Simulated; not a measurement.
Program: an electronic-structure code.

Input:

```yaml
crystal:
  periodic: [false, false, false]
  atoms:
    - { symbol: Al, position_ang: [-0.997538, 1.17078, -0.918761] }
    - { symbol: Si, position_ang: [1.159863, 0.304727, -0.109153] }
    - { symbol: C, position_ang: [0.402185, -0.910415, 1.119189] }
    - { symbol: Se, position_ang: [-0.607586, -1.325818, -0.577153] }
    - { symbol: H, position_ang: [-1.135417, 1.513596, -2.455913] }
    - { symbol: H, position_ang: [-1.861332, 1.80471, 0.246942] }
    - { symbol: H, position_ang: [2.428624, -0.278033, -0.655765] }
    - { symbol: H, position_ang: [-0.268789, -0.531465, 1.898012] }
    - { symbol: H, position_ang: [0.96839, -1.794482, 1.435503] }
basis:
  gaussian: { orbitals: def2-SVP }
hamiltonian:
  xc: b3lyp
  dispersion: d4
neb:
  order_check: false
  images: 5
  f_tol: 0.05
  max_iterations: 8
  initial_path: linear
  final_atoms:
    - { symbol: Al, position_ang: [-0.99653381, 1.17274356, -0.92027147] }
    - { symbol: Si, position_ang: [1.15858392, 0.30455966, -0.10686354] }
    - { symbol: C, position_ang: [0.40379926, -0.91106287, 1.12216667] }
    - { symbol: Se, position_ang: [-0.61072149, -1.32309058, -0.57301171] }
    - { symbol: H, position_ang: [-1.86320494, 1.8137442, 0.23931664] }
    - { symbol: H, position_ang: [-1.13256964, 1.50280203, -2.46053036] }
    - { symbol: H, position_ang: [2.42608712, -0.27728525, -0.65737901] }
    - { symbol: H, position_ang: [-0.26508998, -0.531725, 1.90255033] }
    - { symbol: H, position_ang: [0.96804956, -1.79708575, 1.43692347] }
  n_images: 5
```

Run as:

```bash
$ dft run input.yaml --threads 2 --pin off --max-ram 3072MiB --backend cpu --events-out ev --progress --plain --runs-dir out
```

Question: What happens when this is run?

Answer: The input was rejected before any iteration.

```
Error: YAML parse error: error: line 34 column 3: unknown field `n_images`, expected one of images, spring, climbing, order_check, relax_end_points, f_tol, exx_force_gate, max_iterations, max_displacement, density_extrapolation, optimiser, initial_path, freeze_fraction, magnetization_jump, magnetization_bend, levels_near_fermi, parallel_images, constraints, final_atoms
  --> <input>:34:3
   |
32 |     - { symbol: H, position_ang: [-0.26508998, -0.531725, 1.9025503…
33 |     - { symbol: H, position_ang: [0.96804956, -1.79708575, 1.436923…
34 |   n_images: 5
   |   ^ unknown field `n_images`, expected one of images, spring, climbing, order_check, relax_end_points, f_tol, exx_force_gate, max_iterations, max_displacement, density_extrapolation, optimiser, initial_path, freeze_fraction, magnetization_jump, magnetization_bend, levels_near_fermi, parallel_images, constraints, final_atoms
```

Run time: the B3LYP-D4/def2-SVP path search behind this (9 atoms in its input) lasted 0.02 s of wall time on 2 threads of Intel Xeon 6975P-C (Granite Rapids). The host was shared with other jobs. The program was a development build.
